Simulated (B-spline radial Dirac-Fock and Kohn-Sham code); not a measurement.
**Diagram lines of Md⁴⁵⁺**

System: Md⁴⁵⁺ in the configuration [Kr] 4d10 4f10.

These are calculated numbers from a B-spline atomic structure program; the model is Dirac-Fock (average of configuration) total-energy differences with a finite nucleus, the Breit interaction including its frequency dependence, and self-energy and vacuum-polarisation corrections. A line energy is the difference of two single-hole energies; the list is a selection of electric-dipole transitions between resolved j subshells. Electron correlation is not included.

| line | energy (eV) | wavelength (Å) |
| --- | --- | --- |
| K-N3 | 144312.4 | 0.085914 |
| K-N2 | 143884.1 | 0.086169 |
| K-M3 | 140036.9 | 0.088537 |
| K-M2 | 138577.2 | 0.089469 |
| K-L3 | 124191.3 | 0.099833 |
| K-L2 | 118103.3 | 0.10498 |
| L1-N3 | 27163.6 | 0.45644 |
| L1-N2 | 26735.3 | 0.46375 |
| L2-N4 | 26522.8 | 0.46746 |
| L2-N1 | 25579.4 | 0.48470 |
| L1-M3 | 22888.1 | 0.54170 |
| L2-M4 | 22592.4 | 0.54879 |
| L1-M2 | 21428.3 | 0.57860 |
| L3-N5 | 20513.1 | 0.60441 |
| L3-N4 | 20434.8 | 0.60673 |
| L2-M1 | 20040.9 | 0.61865 |
| L3-N1 | 19491.4 | 0.63610 |
| L3-M5 | 16780.4 | 0.73887 |
| L3-M4 | 16504.4 | 0.75122 |
| L3-M1 | 13952.9 | 0.88859 |
